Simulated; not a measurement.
Consider the ligand exchange at a B–O bond: `COB(O)OC` + NH₃ → `COB(N)O` + CH₃OH.

Isolated molecules relaxed with PBE0-D4/def2-TZVP; ΔE leaves out vibrations. CBS: MP2 limit from def2 TZ/QZ plus the TZ coupled-cluster correction, frozen cores. This one scheme is used for every species. Functionals use def2-TZVPP. HSE06 is defined as in plane-wave codes. Each species was taken in one conformer, which may not be the lowest.

```tsv
level	ΔE (kJ/mol)
LDA (SPW92)	31.0
revPBE-D4	31.1
HSE06-D4	31.6
r2SCANh	34.3
LC-ωPBE	30.4
CCSD(T)/def2-SVP	44.0
MP2/def2-TZVPP	36.3
HF/CBS(def2)	37.8
```

Task: What does CCSD(T)/CBS give? (Best estimate.)

Result: the program gave: +35.9 kJ/mol. The listed levels differ from it by -4.9, -4.8, -4.3, -1.6, -5.5, 8.1, 0.4, 1.9 kJ/mol.

Largest T1 diagnostic among the species: 0.012.

At CCSD(T), def2-SVP lies +8.1 kJ/mol from the extrapolated value and def2-TZVPP +1.7 kJ/mol. Leaving LDA and LC-ωPBE aside and taking each functional with its dispersion term where it has one, the values, not all of them listed here, spread over 8.1 kJ/mol, from revPBE-D4 to B97M-V.

CCSD(T)/CBS has its own doubt, a few kJ/mol and more with outer-core shells, so smaller differences from it don't rank the levels.

Wall-clock times of runs on species here (4 to 13 atoms): revPBE-D4/def2-TZVPP single point (4 runs), 0.56 to 1.6 s each; PBE0-D4/def2-TZVP vibrational analysis (4 runs), 7.5 s to 1.9 min each. They ran on 2 to 4 threads of AMD EPYC 7R13 or Intel Xeon 6975P-C (where recorded). Some hosts were shared with other jobs. The program was a development build.
